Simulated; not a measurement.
`C[NH][Al]([CH3])[Cl]` + `O[SiH3]` → `[CH3][Al]([Cl])[O][SiH3]` + CH₃NH₂ at 298.15 K and 1 bar (ligand exchange at the Al–N bond).

Calculated with an electronic-structure code (gas phase, PBE0-D4/def2-TZVP geometries, no zero-point term in ΔE). CBS: MP2 limit from def2 TZ/QZ plus the TZ coupled-cluster correction, frozen cores. One conformer a species, not always the lowest.

```
                   species  CCSD(T)/CBS energy (Eh)  H − E (kJ/mol)  S (J/(mol·K))
    `C[NH][Al]([CH3])[Cl]`               -836.93186           265.6          378.5
                 `O[SiH3]`               -366.69042           113.5          257.8
`[CH3][Al]([Cl])[O][SiH3]`              -1107.89593           202.6          426.7
                    CH₃NH₂                -95.75281           180.0          240.4
```

H − E and S are ideal-gas, rigid-rotor, harmonic terms from PBE0-D4/def2-TZVP, for one conformer and one mirror image of each species. 1 Eh = 2625.50 kJ/mol, R = 8.31446 J/(mol·K).

**Question.** By hand: ΔE, ΔH, ΔS and ΔG.

**Answer.** ΔE = (-1107.89593) + (-95.75281) − (-836.93186) − (-366.69042) = -0.02646 Eh = -69.5 kJ/mol. Δ(H − E) = 202.6 + 180.0 − 265.6 − 113.5 = 3.5, so ΔH = -66.0 kJ/mol. ΔS = 426.7 + 240.4 − 378.5 − 257.8 = 30.8 J/(mol·K). ΔG = -66.0 − 298.15 × (30.8)/1000 = -75.2 kJ/mol.

**Question.** By hand: the equilibrium constant, and the temperature at which ΔG would vanish if ΔH and ΔS stayed fixed.

**Answer.** log₁₀ K = −ΔG/(RT ln 10) = 13.2. ΔH and −TΔS have one sign here, so there is no such temperature.

ΔH outweighs TΔS. A doubt of 5 kJ/mol in ΔE shifts log₁₀ K by 0.9 here. Other conformers and mirror images would add mixing entropy, several J/(mol·K) or more a flexible species. Modes under 60 cm⁻¹, often nearly free rotors, make the harmonic entropy too high. These are equilibria of isolated gas molecules and say nothing of rates. Largest T1 diagnostic: 0.011 (customary marks: 0.02 for closed shells, 0.045 for open ones).

Wall-clock times of runs on species here (6 to 12 atoms): PBE0-D4/def2-TZVP relaxation (4 runs), 4.4 s to 2.9 min each; PBE0-D4/def2-TZVP vibrational analysis (4 runs), 22 s to 3.7 min each. They ran on 2 to 4 threads of Arm Neoverse V1 (where recorded). Some hosts were shared, and the program was a development build.
